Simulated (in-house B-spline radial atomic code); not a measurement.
Fr. Computed with a B-spline radial atomic code. Model: non-relativistic spherical atom: semilocal Troullier-Martins pseudo-atom, one channel per l, against all electrons, high spin, G0W0 and RPA with empty states to l = 8, local potential for every l without a channel, a model core (radius 0 = none) keeps its share of the functional.

The core holds an angular momentum without a channel of its own, so the local potential lets valence electrons into it.

Without relativity these are model numbers for so heavy an element.

What the tables leave out is listed at the end.

The pseudopotential gives back the lowest level of each angular momentum of its own functional in the configuration it was made in; a second state of the same l is only approximately right. Exact exchange, RPA and GW see the smooth pseudo-orbitals and miss the exchange with the core, for which the functional's share stands in. The column with an uncorrelated core keeps all orbitals and exact exchange, and so separates missing core correlation from pseudisation. Only the three outermost levels and the lowest empty one were computed. RPA here is direct RPA, with no exchange kernel, and its energies carry an (l + 1/2)⁻⁴ tail. A hybrid on a potential with a model core restores only its own semilocal share of the core's exchange.

Command:
```bash
python run_psgw.py task.json out
```
Settings (lengths in bohr, energies in hartree):
```
Z                      87
electrons              87
configuration          [Rn] 7s1
generated_in           [Rn] 7s1
functional             pbe,pbe
core_shells            13
radius_factor          1.3
core_correction        True
ion_configuration      [Xe] 4f14 5d10 6s2 6p6
```

Time taken, with all properties: 110 s on 1 thread of Arm Neoverse N1, with other jobs on the host.

Given: made with PBE; model core radius 1.488 bohr; local radius 2.478 bohr; mean-field start PBE0.

Valence shells of the generating configuration: 6s, 6p, 7s.

Channel: s 2.315, p 2.602, d 3.4 (radii in bohr).

Computed: largest level miss in the spin-unpolarised generating configuration 0.039 eV; valence RPA correlation energy pseudo -0.36178 hartree; all-electron RPA polarisability, core included 243 bohr³; pseudo-atom RPA polarisability 241.09 bohr³; ionisation by mean-field pseudo minus all 0.031 eV; ionisation by RPA all-electron 3.8962 eV; ionisation by RPA pseudo minus all 0.028 eV.

```csv
level,occupied,mean-field all-electron (eV),mean-field pseudo minus all (eV),G0W0 all-electron (eV),G0W0 uncorrelated core minus all (eV),G0W0 pseudo minus all (eV),exchange self-energy all-electron (eV),exchange self-energy pseudo (eV)
7s up,1,-2.4733,-0.024,-3.8426,0.046,-0.017,-4.8108,-4.4663
7s down (empty),0,-1.0004,-0.027,-0.47448,0.046,-0.015,-0.87719,-0.49408
```

(1) What is the ionisation by mean-field all-electron?

(2) What is the valence RPA correlation energy all-electron orbitals?

Answers

(1) 3.5995 eV.

(2) -0.33311 hartree.

Among the listed levels the largest G0W0 shift of the pseudo-atom is -0.02 eV, for 7s up on the PBE0 start, while leaving the core uncorrelated moves that level by +0.05 eV. The rest, -0.06 eV, comes from pseudisation and the lost core exchange. Not in the tables (levels of low weight, unsolved or above zero; the highest and the empty levels are kept at any weight): on PBE, a start not tabulated, the G0W0 levels 7s up (pseudo minus all -0.05 eV, weights 0.58 and 0.58), 6p down (pseudo minus all +0.01 eV, weights 0.14 and 0.13), 6p up (pseudo minus all +0.38 eV, weights 0.12 and 0.12), 7s down (pseudo minus all -0.02 eV, weights 0.66 and 0.66); on PBE0 the G0W0 levels 6p down (pseudo minus all +0.71 eV, weights 0.44 and 0.05), 6p up (pseudo minus all +0.12 eV, weights 0.43 and 0.41); no Hartree-Fock pseudo-atom is run with a model core.
